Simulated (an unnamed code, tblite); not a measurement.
Removing an electron: (MeBe-mu-H)2 (C2H8Be2). Charge 0, multiplicity 1. Geometry: PBE-D4/def2-TZVP. The unnamed code, gas phase; energy differences of separate SCF runs; the oxidised species was run as a doublet alone.

Cartesian coordinates in Å:
```
Be 0.340 0.797 0.516
C 0.887 2.154 1.360
H -1.002 0.422 -0.010
Be -0.324 -0.798 -0.524
C -0.885 -2.155 -1.360
H 1.018 -0.424 0.001
H 1.853 1.999 1.866
H 0.166 2.502 2.118
H 1.029 3.004 0.669
H -1.205 -2.935 -0.646
H -0.116 -2.622 -1.996
H -1.761 -1.944 -1.994
```

The xTB rows come from tblite.

| level | −HOMO (eV) | vertical IE (eV) | −LUMO (eV) | HOMO–LUMO gap (eV) |
| --- | --- | --- | --- | --- |
| GFN1-xTB | 11.00 | 13.83 | 7.18 | 3.82 |
| PBE-D4/def2-TZVP | 6.78 | 9.67 | 2.63 | 4.15 |
| PBE0-D4/def2-TZVP | 8.13 | 10.11 | 1.81 | 6.32 |

(1) Estimate the rows for GFN2-xTB, r2SCAN-D4/def2-TZVP.

Answers

(1) 
| level | −HOMO (eV) | vertical IE (eV) | −LUMO (eV) | HOMO–LUMO gap (eV) |
| --- | --- | --- | --- | --- |
| GFN2-xTB | 9.75 | 12.61 | 6.01 | 3.74 |
| r2SCAN-D4/def2-TZVP | 7.04 | 9.76 | 2.25 | 4.78 |

 Raw xTB energy differences between charge states are shifted by several eV; the methods need an empirical correction for them.

Run times (inputs of 12 atoms, wall time) on Arm Neoverse V1, for example: r2SCAN-D4/def2-TZVP single point in the unnamed code (2 runs), 3.1 to 6 s each on 2 threads. Each time covers all that its run computed. The hosts were shared, and the unnamed code was a development build.
